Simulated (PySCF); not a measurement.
# Finite-field polarisability of Cs⁺ (caesium, charge +1)

[Xe], closed-shell 1S. All numbers are calculated (PySCF 2.14, a scalar-relativistic core potential, in def2-TZVPPD with the def2 core potential (46 electrons) (5s4p3d1f, 39 functions)). Frozen: nothing. Energy changes in a uniform field (μhartree):

| axis | F (au) | HF | MP2 | CCSD | CCSD(T) |
| --- | --- | --- | --- | --- | --- |
| x | 0.0036 | -97.581 | -96.981 | -97.019 | -96.933 |
| x | 0.0072 | -390.395 | -388.001 | -388.151 | -387.810 |

**Question.** Derive α along x at CCSD(T) from the two fields.

**Answer.** With ΔE = −αF²/2 − γF⁴/24, α = −(16 ΔE(F) − ΔE(2F))/(6F²) = 14.96 bohr³.

**Question.** And the mean polarisability at each level?

**Answer.** HF 15.06, MP2 14.97, CCSD 14.97, CCSD(T) 14.96 bohr³.
